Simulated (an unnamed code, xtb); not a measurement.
# C4H5BrO2: which of two isomers lies lower

Structure I: `C=C(CBr)C(=O)O`, a singlet. Structure II: `CC(=O)O/C=C/Br`, a singlet. Both are isolated molecules in the gas phase, relaxed with PBE-D3(BJ)/def2-SVP, each in the lowest conformer that the search found.

Runs give these differences E(II) − E(I): GFN2-xTB −1.9 kcal/mol; HF/STO-3G −7.8 kcal/mol (at GFN2-xTB geometries); r2SCAN-D4/def2-SVP +9.7 kcal/mol (at GFN2-xTB geometries).

Question: Estimate which is lower in electronic energy at CCSD(T)/def2-SVP + ΔMP2/def2-TZVPP, and by roughly how much.

Answer: The CCSD(T)/def2-SVP + ΔMP2/def2-TZVPP calculation puts structure I lower, by 12.5 kcal/mol.

The same difference at several levels:

```
                             level             geometry  E(II) − E(I) (kcal/mol)  departure from the last row (kcal/mol)  job, with rough time for the two
                          GFN2-xTB             GFN2-xTB                      −1.9                                   −14.4                      optimisation
                         HF/STO-3G             GFN2-xTB                      −7.8                                   −20.3              single point, 0.36 s
                r2SCAN-D4/def2-SVP             GFN2-xTB                      +9.7                                    −2.8               single point, 3.1 s
               PBE-D3(BJ)/def2-SVP  PBE-D3(BJ)/def2-SVP                      +9.0                                    −3.6                optimisation, 18 s
                       HF/def2-SVP  PBE-D3(BJ)/def2-SVP                     +11.0                                    −1.5           part of the CCSD(T) run
                      MP2/def2-SVP  PBE-D3(BJ)/def2-SVP                     +13.0                                    +0.5           part of the CCSD(T) run
                  CCSD(T)/def2-SVP  PBE-D3(BJ)/def2-SVP                     +11.7                                    −0.8                      single point
CCSD(T)/def2-SVP + ΔMP2/def2-TZVPP  PBE-D3(BJ)/def2-SVP                     +12.5                                                        single point, 74 s
```

As drawn, II has 1 C–O, 1 C–H in place of 1 C–C, 1 O–H.

GFN2-xTB, HF/STO-3G put the two in the other order. The largest departure from CCSD(T)/def2-SVP + ΔMP2/def2-TZVPP is that of HF/STO-3G, 20.3 kcal/mol. The last row adds to CCSD(T) the change of the MP2 difference between the two basis sets, here +0.8 kcal/mol.

With thermal terms from frequencies at re-optimised GFN2-xTB minima (ideal gas, soft modes damped towards free rotors, one conformer each, 298.15 K, 1 atm): on the last row, ΔE + ΔZPE = +11.8, ΔH = +12.2, ΔG = +11.1 kcal/mol.

The correlated steps freeze 15 core orbitals; the filled d shell of Br is correlated, in a basis made for valence electrons. Run with the unnamed code, xtb 6.7.1; the last row on 4 threads of Arm Neoverse V2 on a shared host.

Wall time of the runs with 12 atoms in the input: unnamed code (10 runs), 0.18 to 30 s each. They ran on 4 threads of Arm Neoverse V2. Each time covers all that its run computed. The machines were shared, and the unnamed code was a development build.
